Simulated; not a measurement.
Values are calculated unless marked as measured or tabulated.
Task: All-electron atom: At I in [Hg] 6p4 6d1 (not the ground configuration). Code: a radial shooting solver on a logarithmic mesh with Libxc functionals. Model: Dirac Kohn-Sham, PBE, spin-unpolarised, spherical densities, finite nucleus; open shells are shared between the two j in proportion to 2j + 1; Fermi nuclear charge, rms radius 5.5391 fm. Some entries of the table are withheld. Estimate them.

orbital     occ.  eigenvalue (hartree)  <r^2> (bohr^2)  <1/r> (bohr^-1)
1s1/2          2             -3516.028       0.0003254            107.1
2s1/2          2             -637.0064        0.004856            26.67
2p1/2          2                   (1)        0.003395            26.64
2p3/2          4                   (2)        0.004571            20.80
3s1/2          2             -155.5287         0.03142            9.767
3p1/2          2             -144.5440         0.02844            9.680
3p3/2          4             -123.0076         0.03470            8.149
3d3/2          4             -105.0043         0.02633            8.051
3d5/2          6             -100.4749         0.02801            7.719
4s1/2          2             -36.75504          0.1490            4.162
4p1/2          2             -31.92049          0.1503            4.054
4p3/2          4             -26.54246          0.1802            3.526
4d3/2          4             -18.67694          0.1847            3.334
4d5/2          6             -17.67389          0.1948            3.218
4f5/2          6              -7.42543          0.2044            2.906
4f7/2          8              -7.18678          0.2102            2.861
5s1/2          2              -6.99403          0.6980            1.769
5p1/2          2              -5.26525          0.7843            1.651
5p3/2          4              -4.17019          0.9534            1.458
5d3/2          4              -1.70688           1.390            1.198
5d5/2          6              -1.56273           1.486            1.154
6s1/2          2              -0.86169           4.181           0.6742
6p1/2    1.33333              -0.46712           5.938              (3)
6p3/2    2.66667              -0.34581           7.707              (4)
6d3/2        0.4              -0.02476           66.99           0.1820
6d5/2        0.6              -0.02285           74.64           0.1702

Result: 
(1) 2p1/2 eigenvalue (hartree): -612.9240
(2) 2p3/2 eigenvalue (hartree): -517.3868
(3) 6p1/2 <1/r> (bohr^-1): 0.5628
(4) 6p3/2 <1/r> (bohr^-1): 0.4884

Timing: the calculation behind this needed 0.15 s (wall time) on one thread (processor not recorded).
